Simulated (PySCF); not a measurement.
Compound: C7H13FO2.
SMILES with atom numbers: `[CH3:1][CH2:2][C@@H:3]1[CH2:4][O:5][CH2:6][C@@H:7]([CH2:8][F:9])[O:10]1` (hydrogens: H11, H12, H13 on C1; H14, H15 on C2; H16 on C3; H17, H18 on C4; H19, H20 on C6; H21 on C7; H22, H23 on C8)

The same species was optimised twice, with GFN2-xTB and with PBE0-D3(BJ)/def2-SVP (PySCF), and the same property calculations (PySCF, gas phase) were run on both structures.

| coordinate | GFN2-xTB | PBE0-D3(BJ)/def2-SVP | change |
| --- | --- | --- | --- |
| C6–C7 (Å) | 1.535 | 1.520 | -0.015 |
| C7–C8 (Å) | 1.537 | 1.522 | -0.015 |
| C3–C4 (Å) | 1.533 | 1.519 | -0.014 |
| C2–C3 (Å) | 1.527 | 1.515 | -0.012 |
| C4–O5 (Å) | 1.411 | 1.403 | -0.008 |
| O5–C6 (Å) | 1.410 | 1.404 | -0.006 |
| C3–O10 (Å) | 1.425 | 1.420 | -0.005 |
| C1–C2 (Å) | 1.523 | 1.519 | -0.004 |
| C7–O10 (Å) | 1.411 | 1.409 | -0.002 |
| C8–F9 (Å) | 1.372 | 1.374 | +0.002 |
| C3–O10–C7 (°) | 113.7 | 115.3 | +1.6 |
| C1–C2–C3 (°) | 111.6 | 113.2 | +1.6 |
| C6–C7–C8 (°) | 110.7 | 111.9 | +1.2 |
| C2–C3–C4 (°) | 112.1 | 113.0 | +0.9 |
| C8–C7–O10 (°) | 111.9 | 111.2 | -0.7 |
| C7–C8–F9 (°) | 109.3 | 108.6 | -0.7 |
| C4–O5–C6 (°) | 110.4 | 110.8 | +0.4 |
| C4–C3–O10 (°) | 109.7 | 109.9 | +0.2 |
| C1–C2–C3–C4 (°) | -172 | -178 | -6 |
| C6–C7–C8–F9 (°) | -80 | -65 | +15 |

Rotational constants: A = 2003, B = 902.2, C = 696.1 MHz (GFN2-xTB) against A = 2115, B = 892.9, C = 700.9 MHz (PBE0-D3(BJ)/def2-SVP). Point groups within 0.08 Å: C1 and C1.

On the GFN2-xTB structure: HOMO (eV) -7.03 [PBE0/pcSseg-1]; LUMO (eV) 1.44 [PBE0/pcSseg-1]; dipole (D) 1.99 [PBE0/pcSseg-1]; GIAO shielding of C1 (ppm) 174.2 [PBE0/pcSseg-1]; GIAO shielding of C2 (ppm) 157.5 [PBE0/pcSseg-1]; GIAO shielding of C3 (ppm) 110.6 [PBE0/pcSseg-1]; GIAO shielding of C4 (ppm) 110.8 [PBE0/pcSseg-1]; GIAO shielding of O5 (ppm) 310.1 [PBE0/pcSseg-1]; GIAO shielding of C6 (ppm) 117.1 [PBE0/pcSseg-1]; GIAO shielding of C7 (ppm) 111.5 [PBE0/pcSseg-1]; GIAO shielding of C8 (ppm) 101.7 [PBE0/pcSseg-1].

Q: What do these properties become on the PBE0-D3(BJ)/def2-SVP structure?

A: 
```tsv
property	level	on GFN2-xTB	on PBE0-D3(BJ)/def2-SVP	change
HOMO (eV)	PBE0/pcSseg-1	-7.03	-7.07	-0.04
LUMO (eV)	PBE0/pcSseg-1	1.44	1.39	-0.05
dipole (D)	PBE0/pcSseg-1	1.99	1.92	-0.07
energy, GFN2-xTB geometry as zero (kcal/mol)	PBE0/pcSseg-1	0.0	-1.1	-1.1
GIAO shielding of C1 (ppm)	PBE0/pcSseg-1	174.2	172.9	-1.3
GIAO shielding of C2 (ppm)	PBE0/pcSseg-1	157.5	156.7	-0.8
GIAO shielding of C3 (ppm)	PBE0/pcSseg-1	110.6	113.4	+2.8
GIAO shielding of C4 (ppm)	PBE0/pcSseg-1	110.8	110.7	-0.1
GIAO shielding of O5 (ppm)	PBE0/pcSseg-1	310.1	314.2	+4.1
GIAO shielding of C6 (ppm)	PBE0/pcSseg-1	117.1	118.8	+1.7
GIAO shielding of C7 (ppm)	PBE0/pcSseg-1	111.5	113.7	+2.2
GIAO shielding of C8 (ppm)	PBE0/pcSseg-1	101.7	104.9	+3.2
```

The heavy atoms differ by 0.092 Å rms after alignment. Among bonds between heavy atoms C3–C4, C6–C7 and C7–C8 change most and about equally (-0.015 to -0.014 Å). Changes are differences of the printed values. Neither structure is proved a minimum here.

Wall times with 23 atoms in the input: PBE0/pcSseg-1 NMR shielding (2 runs), 48 to 50 s each; PBE0-D3(BJ)/def2-SVP geometry optimisation, 3.6 min. They ran on one thread (processor not recorded). This isn't a like-for-like benchmark.
